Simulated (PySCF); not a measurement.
## Spin states and ions at one geometry of [Bi(CH3)3]2+

PySCF 2.14.0, RKS r2SCAN, Bi def2-SVP with ECP60, C def2-SVP, H def2-SVP; non-relativistic Hamiltonian with scalar-relativistic core potentials where named; density fitting; no spin-orbit coupling; singlets restricted, open shells unrestricted. The geometry is relaxed for charge +2, singlet, vacuum:

```xyz
13

Bi    0.0000    0.0000   -0.6190
C     2.2471    0.0000   -0.6517
H     2.5003    0.0000   -1.7304
H     2.5700    0.9279   -0.1535
H     2.5700   -0.9279   -0.1535
C    -1.1236    1.9461   -0.6517
H    -1.2502    2.1653   -1.7304
H    -2.0886    1.7617   -0.1535
H    -0.4814    2.6896   -0.1535
C    -1.1236   -1.9461   -0.6517
H    -1.2502   -2.1653   -1.7304
H    -0.4814   -2.6896   -0.1535
H    -2.0886   -1.7617   -0.1535
```

Energies count from the relaxed state; an electron taken off or put on is at rest in vacuum. Charges and spins are Mulliken's.

Problem. Order these states by energy, lowest first.
A. charge +1, doublet, vacuum
B. charge +2, triplet, vacuum
C. charge +3, doublet, vacuum
D. charge +2, singlet, vacuum

Solution. A (-12.62 eV), D (0.00 eV), B (2.82 eV), C (21.20 eV).

Problem. How do charge and spin on the first atom follow?

Solution. 
```tsv
state	spin squared	charge on Bi1 (e)	spin on Bi1 (e)	dipole about the centre of mass (D)
charge +2, singlet, vacuum	0.00	1.10	0.00	0.33
charge +2, triplet, vacuum	2.05	0.79	1.30	1.35
charge +3, doublet, vacuum	0.78	1.34	0.29	1.03
charge +1, doublet, vacuum	0.76	0.55	1.10	0.27
```

With an electron taken off (doublet) the charges change, summed by element, by Bi +0.24 e, C +0.18 e, H +0.58 e. The vertical ionisation energy is 21.20 eV, against −ε(HOMO) = 18.51 eV of the relaxed state. The level lies 2.7 eV too high, as is usual for semilocal functionals and global hybrids, which keep a self-interaction error.

With an electron put on (doublet) the charges change, summed by element, by Bi -0.55 e, C +0.05 e, H -0.50 e. The vertical electron affinity is 12.62 eV, against −ε(LUMO) = 15.17 eV of the relaxed state.

Open shells may have lower solutions than those found.

No frequency check is given that shows the relaxed geometry to be a minimum.

Timing: 5 timed runs behind this (inputs of 13 atoms) took 8.9 to 55 s of wall time each (median 19 s), on 2 threads of Arm Neoverse V2. The hosts were shared, so the times are rough.
